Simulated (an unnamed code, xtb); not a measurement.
Redistribution: SiH3Cl + CH8OSi2 → SiH3(OH) + CH7ClSi2

Species: SiH3Cl (chlorosilane) `[SiH3]Cl`, singlet; CH8OSi2 `C[SiH2][SiH2]O`, singlet; SiH3(OH) (silanol), singlet; CH7ClSi2 `C[SiH2][SiH2]Cl`, singlet. The partners trade Cl for OH; both sit on Si, so the bond types are kept.

Shapes, held fixed at every level: PBE0-D4/def2-TZVP. Flexible molecules stand in one conformer, not always the lowest. Programs: unnamed code, xtb 6.7.1. Electronic energies: no zero-point or thermal term.

Q: Estimate ΔE of this reaction.

A: The highest level, CCSD(T)/CBS estimate, gives ΔE = -7.9 kJ/mol; the levels span -8.5 to -3.9. The column of differences is taken from that level and isn't an error. No measured value is set beside it here. The CBS estimate extrapolates MP2 from def2-TZVPP and def2-QZVPP and adds CCSD(T) − MP2 in the triple-zeta set, cores frozen. Core time is wall time times threads, on shared x86 and Arm servers, and rough.

```
               level                   kind  ΔE (kJ/mol)  less CCSD(T)/CBS estimate core time (sum over the molecules)
             GFN1-xTB         semi-empirical         -3.9                       +4.0                                  –
   PBE-D4/def2-TZVPP                    GGA         -6.1                       +1.8                               22 s
 B3LYP-D4/def2-TZVPP          global hybrid         -7.4                       +0.5                               38 s
   B2PLYP/def2-TZVPP          double hybrid         -7.0                       +0.9                               43 s
      MP2/def2-TZVPP    perturbation theory         -8.5                       -0.6                                  –
  CCSD(T)/def2-TZVPP  coupled cluster or CI         -7.3                       +0.6                             13 min
     CCSD/def2-TZVPP  coupled cluster or CI         -7.3                       +0.6                                  –
CCSD(T)/CBS estimate  coupled cluster or CI         -7.9                        0.0                             16 min
```

Run times: CCSD(T)/def2-TZVPP single point in the unnamed code (4 runs, 5 to 12 atoms), 2.6 s to 1.8 min each on 2 to 4 threads. Some hosts were shared with other jobs. The unnamed code was a development build.
